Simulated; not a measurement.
Reactions of CH₅FN₂Si (`N=C[SiH](N)F`).

Isolated molecules relaxed with PBE0-D4/def2-TZVP; ΔE leaves out vibrations. CCSD(T)/CBS adds triple-zeta CCSD(T) − MP2 to the extrapolated MP2 energy (def2 sets, frozen cores). This one scheme is used for every species. DFT in def2-TZVPP. def2 core potentials past Kr. For Ge, Sb, Sn outer-core shells are correlated without core-valence functions, which leaves a few kJ/mol of doubt a bond. Scalar relativity is left out up to krypton. One conformer a species, not always the lowest.

```json
{"reaction": "`N=C[SiH](N)F` + `CN[SiH](N)F` → `N[Si@H](F)N[Si@H](N)F` + `CC=N`", "r2SCAN-D4 (kJ/mol)": "-153", "PBE-D4 (kJ/mol)": "-142", "ωB97M-V (kJ/mol)": "-150", "B2PLYP (kJ/mol)": "-147"}
{"reaction": "`N=C[SiH](N)F` + `[NH2][GeH2][NH2]` → `[NH2][GeH2][NH][SiH](N)F` + `C=N`", "r2SCAN-D4 (kJ/mol)": "-94", "PBE-D4 (kJ/mol)": "-87", "ωB97M-V (kJ/mol)": "-97", "B2PLYP (kJ/mol)": "-94"}
{"reaction": "`N=C[SiH](N)F` + `[SiH3]C[O][SbH2]` → `N[SiH](F)[O][SbH2]` + `N=CC[SiH3]`", "r2SCAN-D4 (kJ/mol)": "-235", "PBE-D4 (kJ/mol)": "-216", "ωB97M-V (kJ/mol)": "-231", "B2PLYP (kJ/mol)": "-232"}
{"reaction": "`N=C[SiH](N)F` + `N[SiH](S)Cl` → `N[Si@H](F)S[Si@@H](N)Cl` + `C=N`", "r2SCAN-D4 (kJ/mol)": "-75", "PBE-D4 (kJ/mol)": "-72", "ωB97M-V (kJ/mol)": "-73", "B2PLYP (kJ/mol)": "-67"}
{"reaction": "`N=C[SiH](N)F` + `NBO` → `N=COBN` + `N[SiH2]F`", "r2SCAN-D4 (kJ/mol)": "2", "PBE-D4 (kJ/mol)": "3", "ωB97M-V (kJ/mol)": "7", "B2PLYP (kJ/mol)": "4"}
{"reaction": "`N=C[SiH](N)F` + `[OH][SbH2]` → `N[SiH](F)[O][SbH2]` + `C=N`", "r2SCAN-D4 (kJ/mol)": "-137", "PBE-D4 (kJ/mol)": "-124", "ωB97M-V (kJ/mol)": "-138", "B2PLYP (kJ/mol)": "-140"}
{"reaction": "`N=C[SiH](N)F` + NH₃ → `N=C[SiH](N)N` + H–F", "r2SCAN-D4 (kJ/mol)": "94", "PBE-D4 (kJ/mol)": "87", "ωB97M-V (kJ/mol)": "91", "B2PLYP (kJ/mol)": "95"}
{"reaction": "`N=C[SiH](N)F` + `C=N` → `C=NC=N` + `N[SiH2]F`", "r2SCAN-D4 (kJ/mol)": "-5", "PBE-D4 (kJ/mol)": "-4", "ωB97M-V (kJ/mol)": "3", "B2PLYP (kJ/mol)": "-4"}
{"reaction": "`N=C[SiH](N)F` + `N[SiH2][O][SnH3]` → `N[SiH](F)[O][SnH3]` + `N=C[SiH2]N`", "r2SCAN-D4 (kJ/mol)": "-9", "PBE-D4 (kJ/mol)": "-6", "ωB97M-V (kJ/mol)": "-8", "B2PLYP (kJ/mol)": "-8"}
{"reaction": "`N=C[SiH](N)F` + `N[SiH2]N` → `N[SiH2]N[SiH](N)F` + `C=N`", "r2SCAN-D4 (kJ/mol)": "-88", "PBE-D4 (kJ/mol)": "-81", "ωB97M-V (kJ/mol)": "-89", "B2PLYP (kJ/mol)": "-87"}
```

Q: Give the CCSD(T)/CBS values in the same order. (Best estimate.)

A: Computed: -150, -98, -233, -73, 11, -140, 87, 4, -8, -90 kJ/mol.

Largest T1 diagnostic: 0.014, for `[OH][SbH2]`.

Wall-clock times of runs on species here (2 to 14 atoms): PBE-D4/def2-TZVPP single point (25 runs), 0.2 to 11 s each on 2 to 4 threads, plus one NVIDIA H100 GPU for 4 of the runs; r2SCAN-D4/def2-TZVPP single point (25 runs), 0.5 to 9 s each on 2 to 4 threads, plus one NVIDIA H100 GPU for 4 of the runs; PBE0-D4/def2-TZVP relaxation (25 runs), 0.76 s to 2.6 min each on 2 to 4 threads, plus one NVIDIA H100 GPU for 5 of the runs; PBE0-D4/def2-TZVP vibrational analysis (18 runs), 1.2 s to 3.2 min each on 2 to 4 threads. They ran on various AMD EPYC, Arm Neoverse and Intel Xeon processors (where recorded). Some hosts and some GPUs were shared, so the times are rough. The program was a development build.
